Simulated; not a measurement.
Ac+, configuration [Rn] 7s2.

Calculated with a radial shooting solver on a logarithmic mesh with Libxc functionals: Dirac Kohn-Sham, SOGGA, spin-unpolarised, spherical densities, finite nucleus; Fermi nuclear charge, rms radius 5.6697 fm.

Energy parts (hartree):
part                       energy
total                 -25766.1010
kinetic                30990.2747
electron-nucleus      -65976.3951
Hartree                 9662.9259
exchange-correlation    -442.9066

Orbitals (lengths in bohr, moments of r in powers of bohr; r(90%) holds 90 % of the orbital's charge):
| orbital | occ. | eigenvalue (hartree) | r(90%) | <r^2> | <1/r> |
|---|---|---|---|---|---|
| 1s1/2 | 2 | -3922.219 | 0.0265 | 0.0002876 | 115.6 |
| 2s1/2 | 2 | -723.5959 | 0.0939 | 0.004259 | 29.02 |
| 2p1/2 | 2 | -697.6239 | 0.0815 | 0.002952 | 29.00 |
| 2p3/2 | 4 | -578.2699 | 0.0945 | 0.004121 | 21.93 |
| 3s1/2 | 2 | -180.5932 | 0.228 | 0.02754 | 10.59 |
| 3p1/2 | 2 | -168.6596 | 0.220 | 0.02480 | 10.51 |
| 3p3/2 | 4 | -141.4097 | 0.244 | 0.03098 | 8.647 |
| 3d3/2 | 4 | -122.0408 | 0.219 | 0.02335 | 8.551 |
| 3d5/2 | 6 | -116.4161 | 0.226 | 0.02500 | 8.162 |
| 4s1/2 | 2 | -45.03878 | 0.484 | 0.1289 | 4.534 |
| 4p1/2 | 2 | -39.69483 | 0.488 | 0.1291 | 4.427 |
| 4p3/2 | 4 | -32.71139 | 0.539 | 0.1576 | 3.784 |
| 4d3/2 | 4 | -24.06801 | 0.551 | 0.1588 | 3.600 |
| 4d5/2 | 6 | -22.77292 | 0.566 | 0.1681 | 3.463 |
| 4f5/2 | 6 | -11.44278 | 0.587 | 0.1666 | 3.180 |
| 4f7/2 | 8 | -11.11660 | 0.595 | 0.1714 | 3.129 |
| 5s1/2 | 2 | -9.85749 | 1.01 | 0.5718 | 1.981 |
| 5p1/2 | 2 | -7.84106 | 1.07 | 0.6284 | 1.869 |
| 5p3/2 | 4 | -6.27165 | 1.18 | 0.7701 | 1.634 |
| 5d3/2 | 4 | -3.32248 | 1.38 | 1.016 | 1.403 |
| 5d5/2 | 6 | -3.09534 | 1.43 | 1.081 | 1.353 |
| 6s1/2 | 2 | -1.73930 | 2.27 | 2.855 | 0.8270 |
| 6p1/2 | 2 | -1.17692 | 2.58 | 3.627 | 0.7283 |
| 6p3/2 | 4 | -0.92518 | 2.92 | 4.612 | 0.6352 |
| 7s1/2 | 2 | -0.33809 | 5.61 | 17.25 | 0.3201 |
| 6d3/2 | 0 | -0.31023 | 4.60 | 10.67 | 0.4184 |
| 6d5/2 | 0 | -0.29205 | 4.78 | 11.55 | 0.4008 |
| 7p1/2 | 0 | -0.22511 | 6.78 | 24.95 | 0.2647 |
| 7p3/2 | 0 | -0.19275 | 7.50 | 30.60 | 0.2385 |

The highest occupied level is 7s1/2 at -9.200 eV. The density falls to 0.001 e/bohr^3 at r = 5.14 bohr. Summed over all electrons, <r^2> = 87.60 bohr^2, which gives a Langevin (diamagnetic) susceptibility term of -69.4 x 10^-6 cm^3/mol.

Timing: the run behind this took 0.21 s (wall time) on one thread (processor not recorded).
